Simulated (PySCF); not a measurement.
PBE0-D3(BJ)/def2-SVP geometry optimisation, IEF-PCM water with PySCF 2.14 and geomeTRIC: [V(CN)6]4-, charge -4, multiplicity 4. Start (model start, shaken):

```
13

V     0.0000    0.0045   -0.0041
C    -0.0134   -0.0068    2.1751
N     0.0009    0.0201    3.3476
C    -0.0093    0.0073   -2.1846
N     0.0016   -0.0140   -3.3554
C     2.2004   -0.0202   -0.0069
N     3.3265   -0.0193   -0.0276
C    -2.1935   -0.0190    0.0041
N    -3.3527   -0.0028   -0.0377
C    -0.0081    2.1893    0.0017
N    -0.0230    3.3478   -0.0147
C    -0.0121   -2.1741   -0.0121
N    -0.0005   -3.3417   -0.0088
```

| step | E − E(start) / kcal mol⁻¹ | largest force / Eh bohr⁻¹ |
| --- | --- | --- |
| 0 | 0.00 | 0.12729 |
| 1 | -4.14 | 0.01175 |
| 2 | -4.22 | 0.00152 |
| 3 | -4.27 | 0.00422 |
| 4 | -4.24 | 0.02329 |
| 5 | -4.43 | 0.01129 |
| 6 | -4.54 | 0.00659 |
| 7 | -4.65 | 0.00389 |
| 8 | -4.68 | 0.00121 |
| 9 | -4.68 | 0.00026 |

The optimisation met its thresholds. End point:

```
13

V    -0.0054   -0.0007   -0.0128
C     0.0299   -0.1827    2.1556
N     0.0443   -0.2755    3.3262
C    -0.0409    0.1832   -2.1810
N    -0.0617    0.2809   -3.3511
C     2.1711   -0.0111   -0.0440
N     3.3453   -0.0226   -0.0547
C    -2.1814    0.0051    0.0262
N    -3.3553   -0.0033    0.0565
C     0.0096    2.1682    0.1706
N     0.0191    3.3387    0.2639
C    -0.0216   -2.1691   -0.1940
N    -0.0364   -3.3399   -0.2845
```

Metal–donor distances, start → end: C2 2.179 → 2.176 Å, C4 2.181 → 2.176 Å, C6 2.201 → 2.177 Å, C8 2.194 → 2.176 Å, C10 2.185 → 2.177 Å, C12 2.179 → 2.176 Å.

No frequencies were computed, so the end point may be a saddle point.

The job took 9.4 min on one thread of Intel Xeon Platinum 8488C (shared host), with 199 basis functions and a peak of 1.4 GiB, launched as `OMP_NUM_THREADS=1 python lf_run.py task.json out`.
